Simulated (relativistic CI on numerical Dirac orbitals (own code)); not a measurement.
## Calculated levels, Rf30+

Calculated at this level of theory: Dirac-Coulomb-Breit CI, KLI orbitals optimised for each configuration, a model potential for QED, unscaled Slater integrals (own radial code, finite nucleus).

Configurations in the expansion (outside the closed core [Kr] 4d10 4f14): 5s2 5p6 5d6, 5s2 5p6 5d5 5f, 5s2 5p5 5d7, 5s2 5p6 5d5 6s, 5s2 5p6 5d5 5g, 5s2 5p5 5d6 5f, 5s 5p6 5d7, 5s2 5p6 5d5 6p, 5s2 5p6 5d4 5f 6s, 5s2 5p5 5d6 5g, 5s 5p6 5d6 5f, 5s2 5p6 5d4 6s 6p, 5s2 5p6 5d5 7s, 5s 5p6 5d6 6s, 5p6 5d7 6p, 5s2 5p6 5d4 6s2, 5s2 5p6 5d3 5f 6s2, 5s2 5p6 5d3 5g 6s2, 5s2 5p5 5d4 5f 6s2, 5p6 5d8, 5p5 5d9, 5p5 5d8 5f. Double excitations out of closed p, d and f shells are left out; levels of such configurations are missing from the list, as are those of other unlisted configurations, and high levels can miss mixing partners. These lack a partner that the ground configuration has and come out too high: 5s2 5p5 5d6 5g.

The lowest level is 5s2 5p6 5d6 3F_4, with 40 % of that term; Hund's rules for 5s2 5p6 5d6 give 5D with J = 4, of which the calculation keeps J, while another term leads.

| No. | Configuration | Term | J | E (cm⁻¹) | % | Lifetime (s) | jj configuration (%) |
| --- | --- | --- | --- | --- | --- | --- | --- |
| 1 | 5s2 5p6 5d6 | 3F | 4 | 0 | 40 |  | 5d5/2^2 (97) |
| 2 | 5s2 5p6 5d6 | 3P | 2 | 18781 | 37 | 1.38e+02 | 5d5/2^2 (97) |
| 3 | 5s2 5p6 5d6 | 3P | 0 | 67346 | 56 | 3.23e-01 | 5d5/2^2 (94) |
| 4 | 5s2 5p6 5d6 | 5D | 3 | 171584 | 60 | 7.77e-06 | 5d3/2^3 5d5/2^3 (97) |
| 5 | 5s2 5p6 5d6 | 5D | 4 | 174693 | 45 | 8.56e-06 | 5d3/2^3 5d5/2^3 (97) |
| 6 | 5s2 5p6 5d6 | 5D | 1 | 184647 | 45 | 6.80e-06 | 5d3/2^3 5d5/2^3 (98) |
| 7 | 5s2 5p6 5d6 | 3G | 5 | 194402 | 61 | 3.76e-05 | 5d3/2^3 5d5/2^3 (99) |
| 8 | 5s2 5p6 5d6 | 3H | 6 | 195360 | 64 | 4.28e-02 | 5d3/2^3 5d5/2^3 (99) |
| 9 | 5s2 5p6 5d6 | 3F | 2 | 211903 | 48 | 1.28e-05 | 5d3/2^3 5d5/2^3 (97) |
| 10 | 5s2 5p6 5d6 | 3D | 3 | 215416 | 31 | 1.93e-05 | 5d3/2^3 5d5/2^3 (98) |
| 11 | 5s2 5p6 5d6 | 3P | 0 | 234611 | 62 | 3.04e-04 | 5d3/2^3 5d5/2^3 (92) |
| 12 | 5s2 5p6 5d6 | 3P | 1 | 247370 | 68 | 1.76e-05 | 5d3/2^3 5d5/2^3 (97) |
| 13 | 5s2 5p6 5d6 | 1G | 4 | 250070 | 45 | 2.36e-04 | 5d3/2^3 5d5/2^3 (97) |
| 14 | 5s2 5p6 5d6 | 3D | 2 | 251032 | 30 | 5.79e-05 | 5d3/2^3 5d5/2^3 (94) |
| 15 | 5s2 5p6 5d6 | 3F | 3 | 253293 | 57 | 2.61e-05 | 5d3/2^3 5d5/2^3 (99) |
| 16 | 5s2 5p6 5d6 | 5D | 2 | 360102 | 63 | 3.49e-06 | 5d3/2^2 5d5/2^4 (97) |
| 17 | 5s2 5p6 5d6 | 5D | 0 | 368338 | 63 | 3.15e-06 | 5d3/2^2 5d5/2^4 (97) |
| 18 | 5s2 5p6 5d6 | 3H | 4 | 375375 | 41 | 4.34e-06 | 5d3/2^2 5d5/2^4 (98) |
| 19 | 5s2 5p6 5d6 | 5D | 3 | 381090 | 32 | 4.67e-06 | 5d3/2^2 5d5/2^4 (96) |
| 20 | 5s2 5p6 5d6 | 3H | 5 | 385363 | 61 | 7.59e-06 | 5d3/2^2 5d5/2^4 (99) |
| 21 | 5s2 5p6 5d6 | 1I | 6 | 394530 | 65 | 1.24e-05 | 5d3/2^2 5d5/2^4 (99) |
| 22 | 5s2 5p6 5d6 | 3F | 3 | 400869 | 43 | 6.80e-06 | 5d3/2^2 5d5/2^4 (98) |
| 23 | 5s2 5p6 5d6 | 3D | 1 | 404667 | 50 | 5.51e-06 | 5d3/2^2 5d5/2^4 (96) |
| 24 | 5s2 5p6 5d6 | 1G | 4 | 412124 | 50 | 8.64e-06 | 5d3/2^2 5d5/2^4 (97) |
| 25 | 5s2 5p6 5d6 | 3F | 2 | 414944 | 34 | 7.70e-06 | 5d3/2^2 5d5/2^4 (97) |
| 26 | 5s2 5p6 5d6 | 3F | 2 | 445907 | 64 | 4.75e-06 | 5d3/2^2 5d5/2^4 (98) |
| 27 | 5s2 5p6 5d6 | 3F | 4 | 453654 | 62 | 7.57e-06 | 5d3/2^2 5d5/2^4 (98) |
| 28 | 5s2 5p6 5d6 | 1D | 2 | 494866 | 76 | 8.20e-06 | 5d3/2^2 5d5/2^4 (97) |
| 29 | 5s2 5p6 5d6 | 1S | 0 | 539474 | 78 | 5.62e-06 | 5d3/2^2 5d5/2^4 (95) |
| 30 | 5s2 5p6 5d6 | 3P | 1 | 568174 | 60 | 2.04e-06 | 5d3/2 5d5/2^5 (98) |
| 31 | 5s2 5p6 5d6 | 1G | 4 | 598392 | 37 | 2.99e-06 | 5d3/2 5d5/2^5 (98) |
| 32 | 5s2 5p6 5d6 | 3P | 2 | 611017 | 30 | 3.14e-06 | 5d3/2 5d5/2^5 (97) |
| 33 | 5s2 5p6 5d6 | 3F | 3 | 614848 | 38 | 3.37e-06 | 5d3/2 5d5/2^5 (98) |
| 34 | 5s2 5p6 5d6 | 3P | 0 | 793764 | 60 | 1.60e-06 | 5d5/2^6 (97) |
| 35 | 5p5 5d7(4F) | 5G° | 6 | 1297452 | 63 | 1.59e-10 | 5p3/2^3 5d5/2^3 (94) |
| 36 | 5p5 5d7(2G) | 3G° | 5 | 1313719 | 42 | 4.41e-11 | 5p3/2^3 5d5/2^3 (91) |
| 37 | 5p5 5d7(2P) | 3D° | 3 | 1316885 | 49 | 6.96e-11 | 5p3/2^3 5d5/2^3 (91) |
| 38 | 5p5 5d7(2D) | 3P° | 0 | 1317721 | 58 | 1.56e-10 | 5p3/2^3 5d5/2^3 (96) |
| 39 | 5p5 5d7(2P) | 3P° | 2 | 1340322 | 28 | 2.87e-11 | 5p3/2^3 5d5/2^3 (78) |
| 40 | 5p5 5d7(2D) | 3F° | 4 | 1342449 | 28 | 3.35e-11 | 5p3/2^3 5d5/2^3 (60) |
| 41 | 5d5(2D) 5f | 3F° | 3 | 1361359 | 12 | 3.92e-11 | 5d5/2 5f5/2 (64) |
| 42 | 5p5 5d7(2D) | 3F° | 4 | 1363158 | 35 | 1.73e-10 | 5p3/2^3 5d5/2^3 (64) |
| 43 | 5p5 5d7(2D) | 3P° | 2 | 1368138 | 32 | 8.61e-11 | 5p3/2^3 5d5/2^3 (88) |
| 44 | 5d5(4P) 5f | 5D° | 1 | 1371871 | 14 | 2.44e-11 | 5d5/2 5f5/2 (53) |
| 45 | 5d5(2F) 5f | 3F° | 2 | 1385985 | 25 | 3.04e-10 | 5d5/2 5f5/2 (86) |

Energies count from the lowest computed level; ° marks odd parity; lifetimes are radiative, by E1, M1, E2, M2, E3 decay to levels of this space only. Percentages are summed over parent terms; the parents shown are those of the largest component, closed shells are left out there. Filled j subshells are mostly left out of the jj labels.

The mean weight of the leading LS term, summed over parents, in these 45 levels is 48 %, and that of the leading jj configuration (from the same eigenvectors) 93 %, so jj coupling describes them better and the LS labels are nominal.

At this charge energies of transitions that change n are usually good to better than 1 %, and those within a shell (Δn = 0) to a few per cent. Terms inside the open d or f shell come out 10 to 20 % too wide with unscaled integrals.

LS names give the leading component of a level, which can be under half, so a name can repeat, a term be missing and a line seem to break the LS rules.

The run behind this needed 19 s on one thread of Arm Neoverse V2. The host was shared with other jobs.
